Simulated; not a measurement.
Reactions of `CC=[Se]`.

Computed with an electronic-structure code on PBE0-D4/def2-TZVP structures; ΔE is electronic, products minus reactants. CCSD(T)/CBS adds triple-zeta CCSD(T) − MP2 to the extrapolated MP2 energy (def2 sets, frozen cores). This one scheme is used for every species. Functionals use def2-TZVPP. For Se outer-core shells are correlated without core-valence functions, which leaves a few kJ/mol of doubt a bond. Scalar relativity is left out up to krypton. One conformer a species, not always the lowest.

```
                                                      reaction  CCSD/CBS(def2) (eV)  B2PLYP (eV)  ωB97M-V (eV)  PBE-D4 (eV)
                 `CC=[Se]` + `N=C(N)S` → `CSC(=N)N` + `C=[Se]`                 0.31         0.33          0.32         0.34
                         `CC=[Se]` + `CBN` → `CBNC=[Se]` + CH₄                -0.27        -0.35         -0.32        -0.41
`CC=[Se]` + `O[SiH](O)[SiH3]` → `C[Si](O)(O)[SiH3]` + `C=[Se]`                -0.23        -0.17         -0.23        -0.16
                         `CC=[Se]` + `CBO` → `CBOC=[Se]` + CH₄                 0.29         0.21          0.20         0.13
```

Q: Give the CCSD(T)/CBS values in the same order. (Estimate.)

A: Computed: 0.30, -0.29, -0.23, 0.25 eV.

Largest T1 diagnostic: 0.017, for `CBNC=[Se]`.

Wall times of runs on species here: PBE0-D4/def2-TZVP vibrational analysis (8 runs), 1.7 s to 7.5 min each. They ran on 2 to 4 threads of various AMD EPYC, Arm Neoverse and Intel Xeon processors (where recorded), plus one NVIDIA H100 GPU for one of the runs. Some shared hosts and GPUs; development build.
